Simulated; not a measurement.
HKO, singlet, geometry from GFN2-xTB (such geometries of metal compounds can be far from the true shape).

The program was given this input:
Input:
```yaml
crystal:
  periodic: [false, false, false]
  atoms:
    - {symbol: K, position_ang: [-0.51599211, -0.25332463, -0.43505305]}
    - {symbol: O, position_ang: [1.04778559, 0.44431587, 0.88093051]}
    - {symbol: H, position_ang: [1.42156540, 1.25864102, 1.21856393]}
basis:
  gaussian:
    orbitals: def2-TZVP
hamiltonian:
  xc: blyp
accuracy: high
```

Q: Give the number of basis functions at the level BLYP/def2-TZVP run with an electronic-structure code.

A: 70

Q: Predict the total energy from BLYP/def2-TZVP.

A: -675.7828 Eh
